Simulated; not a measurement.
The numbers below are computed, except where a source is named.
Mg2+, 10 electrons, occupied as [Ne]. Level of theory: Dirac Kohn-Sham, RPBE, spin-unpolarised, spherical densities, finite nucleus; Fermi nuclear charge, rms radius 3.057 fm (a radial shooting solver on a logarithmic mesh with Libxc functionals).

Unscreened Slater integrals over Kohn-Sham orbitals (hartree). Large and small components are both included.

integral,value
"F0(2p3/2,2p3/2)",1.3509
"F2(2p3/2,2p3/2)",0.61116
"F0(2p3/2,2p1/2)",1.3531
"G2(2p3/2,2p1/2)",0.61161
"F0(2p3/2,2s1/2)",1.3233
"G1(2p3/2,2s1/2)",0.79574
"F0(2p3/2,1s1/2)",1.9312
"G1(2p3/2,1s1/2)",0.23691
"F0(2p1/2,2p1/2)",1.3554
"F0(2p1/2,2s1/2)",1.3253
"G1(2p1/2,2s1/2)",0.79612
"F0(2p1/2,1s1/2)",1.9383
"G1(2p1/2,1s1/2)",0.23841
"F0(2s1/2,2s1/2)",1.3096
"F0(2s1/2,1s1/2)",1.8598
"G0(2s1/2,1s1/2)",0.14287
"F0(1s1/2,1s1/2)",7.2148

The run behind this needed 0.06 s of wall time on one thread (processor not recorded).
